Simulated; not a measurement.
The numbers below are computed, except where a source is named.
U2+, 90 electrons, occupied as [Rn] 5f4.

Code: a radial shooting solver on a logarithmic mesh with Libxc functionals. Model: scalar-relativistic Kohn-Sham, AM05, spin-polarised, spherical densities, finite nucleus; open shells are filled with parallel spins first (spin-orbit coupling, left out, can overturn this in heavy ions); Fermi nuclear charge, rms radius 5.8571 fm.

Energy parts (eV):
| part | energy |
|---|---|
| total | -760492.87 |
| kinetic | 892860.43 |
| electron-nucleus | -1923355.27 |
| Hartree | 282479.53 |
| exchange-correlation | -12477.55 |

Orbitals (lengths in bohr, moments of r in powers of bohr; r(max) is where P^2 peaks):
orbital  occ.  eigenvalue (eV)    r(max)
1s down     1        -115848.1  0.008137
1s up       1        -115848.1  0.008137
2s up       1        -21672.40   0.04835
2s down     1        -21672.39   0.04835
2p up       3        -18026.81   0.04128
2p down     3        -18026.80   0.04128
3s up       1        -5478.269    0.1368
3s down     1        -5477.962    0.1368
3p up       3        -4465.652    0.1395
3p down     3        -4465.335    0.1395
3d up       5        -3582.763    0.1140
3d down     5        -3582.512    0.1140
4s up       1        -1401.332    0.3046
4s down     1        -1401.107    0.3046
4p up       3        -1070.269    0.3255
4p down     3        -1070.066    0.3256
4d up       5        -735.9519    0.3286
4d down     5        -735.7313    0.3286
4f up       7        -381.3372    0.2852
4f down     7        -381.0161    0.2853
5s up       1        -318.5287    0.6334
5s down     1        -317.4686    0.6329
5p up       3        -216.1622    0.7041
5p down     3        -214.7558    0.7032
5d up       5        -108.4257    0.7983
5d down     5        -106.6045    0.7963
6s up       1         -58.8876     1.356
6s down     1         -56.7460     1.358
6p up       3         -34.7390     1.626
6p down     3         -33.0072     1.636
5f up       4         -14.1001     1.080
5f down     0         -12.1447     1.077

The highest occupied level is 5f up at -14.100 eV. Summed over all electrons, <r^2> = 57.97 bohr^2, which gives a Langevin (diamagnetic) susceptibility term of -45.9 x 10^-6 cm^3/mol. The density falls to 0.001 e/bohr^3 at r = 3.82 bohr. The spin density at the nucleus is -11.06 e/bohr^3 (1s 0.04, 2s -1.13, 3s -6.15, 4s 5.05, 5s -29.11, 6s 20.23). Spin moment in Bohr magnetons: 4. The electron density at the nucleus is 6.746e+06 e/bohr^3 (large components only). For comparison, the ionisation energy in NIST's Atomic Spectra Database is 19.8 eV (measured). In exact Kohn-Sham theory the highest level is minus the ionisation energy, but local and semilocal functionals leave it too shallow, through self-interaction and a potential that decays too fast; potentials with the right tail come closer.

Run time: the run behind this took 0.37 s (wall time) on one thread (processor not recorded).
